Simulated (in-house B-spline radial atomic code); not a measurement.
**Binding energies in the curium ion Cm⁺**

NIST's tabulated ground configuration is [Rn] 5f7 7s2; each binding energy is the energy of the ion with one electron taken from that subshell, relaxed, less that of the parent. Level of theory: Dirac-Hartree-Fock, average of configuration, Fermi nucleus of rms radius 5.81532 fm; calculated with an all-electron radial atomic-structure program (B-spline basis). Energies include first-order Breit, QED and recoil terms.

```csv
subshell,X-ray name,binding energy (eV),-ε (eV),relaxation (eV)
1s,K,128247,129213.1,110.2
2s,L1,24549.3,24737.5,66.6
2p1/2,L2,23669.7,23864.5,72.8
2p3/2,L3,18987.3,19120.2,65.8
3s,M1,6362.9,6427.8,38.7
3p1/2,M2,5964.3,6030.2,40.4
3p3/2,M3,4864.3,4914.2,36.6
3d5/2,M5,4029.5,4075.3,39.2
4s,N1,1709,1734.7,19.2
4p1/2,N2,1526.4,1551.8,19.4
4p3/2,N3,1230.9,1251.1,17.3
4d3/2,N4,941.8,961.0,17.7
4d5/2,N5,888.3,906.2,17.1
5p1/2,O2,331.8,341.4,8.3
5p3/2,O3,259.5,267.1,7.1
5d3/2,O4,146.8,153.2,6.3
5d5/2,O5,135.9,141.8,5.9
6s,P1,72.6,75.10,2.21
6p1/2,P2,47.94,50.12,1.98
6p3/2,P3,35.44,36.91,1.43
5f,-,18.39,21.63,3.41
7s,-,11.91,12.09,0.16
```

Relaxation = -ε minus the binding energy without Breit, QED and recoil terms.

Emission lines follow as differences of binding energies, with λ = 12398.42 eV·Å / E:

```csv
line,holes,energy (eV),wavelength (Å)
K-L3,1s → 2p3/2,109259.6,0.11348
K-L2,1s → 2p1/2,104577.2,0.11856
K-M3,1s → 3p3/2,123382.6,0.10049
L3-M5,2p3/2 → 3d5/2,14957.8,0.82889
L1-M3,2s → 3p3/2,19685.0,0.62984
L3-M1,2p3/2 → 3s,12624.4,0.9821
L2-N4,2p1/2 → 4d3/2,22727.9,0.54552
```

**Question.** What screening constant σ does Moseley's law, E = (3/4)·13.6057 eV·(Z - σ)², need for K-L3?

**Answer.** σ = -7.48.

Moseley's non-relativistic formula needs a falling, then negative, screening constant for heavy elements, because relativity binds the 1s electron more strongly than the formula allows.

**Question.** What does it cost to remove both a 5d3/2 and a 6p3/2 electron?

**Answer.** 194.9 eV, which is 12.68 eV more than the two single binding energies together.

**Question.** What does it cost to remove both a 2p1/2 and a 4d3/2 electron?

**Answer.** 24665 eV, which is 53.83 eV more than the two single binding energies together.

**Question.** What does it cost to remove both a 6p3/2 and a 7s electron?

**Answer.** 55.074 eV, which is 7.729 eV more than the two single binding energies together.

Cost: 40 timed runs behind this took 2 to 2.5 s of wall time each (median 2.2 s), on one thread (processor not recorded).
